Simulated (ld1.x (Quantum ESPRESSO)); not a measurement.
**americium ultrasoft: all-electron and pseudo phase curves**

Am, ultrasoft, made with ld1.x (Quantum ESPRESSO) 7.5 (LDA (PZ), scalar-relativistic). Core [Xe] 4f14 5d10, reference 5f7 6s2 6p6 6d0 7s0 7p0 (charge +2). Waves: 6s (bound): rcut 1.90, rcutus 2.05 bohr; 7s (bound, empty): rcut 1.90, rcutus 2.05 bohr; 6p (bound): rcut 2.20, rcutus 2.55 bohr; 7p (bound, empty): rcut 2.20, rcutus 2.55 bohr; 6d (bound, empty): rcut 2.60, rcutus 3.60 bohr; 6d channel at 0.2 Ry: rcut 2.60, rcutus 3.60 bohr; 5f (bound): rcut 1.05, rcutus 1.10 bohr; 5f channel at 0.05 Ry: rcut 1.05, rcutus 1.10 bohr. Local part: all-electron potential smoothed inside 2.95 bohr (lloc = -1). Core correction: none. Augmentation charge: built from norm-conserving waves at rcut, not smoothed further.

The phase is arctan(r·u′/u) with u = r·R(r), unwrapped; energies in Ry, scanned from -7 to 5 Ry. A pole is an energy at which the radial function vanishes at the test radius. The pseudo phase is shifted by a multiple of π to meet the all-electron one at the reference energy, and phase errors are pseudo minus all-electron; the curves can meet again beyond the range given. Levels narrower than the energy grid can be missing from the lists of poles.

**Question.** For each channel, where are the poles, and over which energies does the pseudopotential scatter like the atom?

**Answer.**

| channel | radius (bohr) | reference energy (Ry) | poles, all-electron | poles, pseudo | unbroken range about the reference energy with phases within 0.05 rad | phase error 1 Ry above the reference energy (rad) |
| --- | --- | --- | --- | --- | --- | --- |
| s | 3.92 | -1.10 | -0.41, 3.75 | -1.08, 0.18 | not even at the reference energy | -3.012 |
| p | 3.92 | -0.71 | -2.68, 0.64 | -2.68, -1.22, 1.60 | not even at the reference energy | +0.184 |
| d | 3.92 | -0.98 | -0.72, 2.35 | -0.69, 0.78 | -1.1 to -0.3 | +0.063 |
| f | 3.92 | -1.20 | -1.18, 1.22, 4.89 | -1.18, 1.23 | below 2.6 | +0.000 |

An occupied level of the Bessel-basis test differs from the generator's by 0.80 Ry, so cutoffs and ghosts were not judged. Its overlap operator is not positive definite in a basis up to 400 Ry (lowest eigenvalue d -419.63), so the file is unfit for use: the generalised eigenproblem breaks down once the basis is large enough, and its test numbers describe a broken file.

Phases in the f channel:

```csv
E (Ry),all-electron,pseudo
-7.00,1.471,1.471
-6.74,1.469,1.469
-6.48,1.467,1.467
-6.22,1.465,1.465
-5.96,1.462,1.462
-5.70,1.460,1.460
-5.44,1.457,1.457
-5.18,1.454,1.454
-4.92,1.450,1.450
-4.66,1.447,1.447
-4.40,1.443,1.443
-4.14,1.438,1.438
-3.88,1.433,1.433
-3.62,1.428,1.428
-3.36,1.422,1.422
-3.10,1.415,1.415
-2.84,1.406,1.406
-2.58,1.397,1.397
-2.32,1.385,1.385
-2.06,1.370,1.370
-1.80,1.350,1.350
-1.54,1.320,1.320
-1.28,1.204,1.204
-1.02,-1.821,-1.821
-0.76,-1.903,-1.903
-0.50,-2.014,-2.014
-0.24,-2.251,-2.251
0.02,-2.981,-2.981
0.28,-4.055,-4.055
0.54,-4.439,-4.439
0.80,-4.590,-4.590
1.06,-4.674,-4.673
1.32,-4.733,-4.732
1.58,-4.784,-4.783
1.84,-4.838,-4.836
2.10,-4.908,-4.904
2.36,-5.027,-5.016
2.62,-5.323,-5.280
2.88,-6.428,-6.248
3.14,-7.349,-7.284
3.40,-7.592,-7.565
3.66,-7.692,-7.676
3.92,-7.749,-7.737
4.18,-7.787,-7.776
4.44,-7.815,-7.805
4.70,-7.838,-7.828
4.96,-7.859,-7.848
```

Cost: the calculation behind this took 1.7 s (wall time) on one thread (processor not recorded).
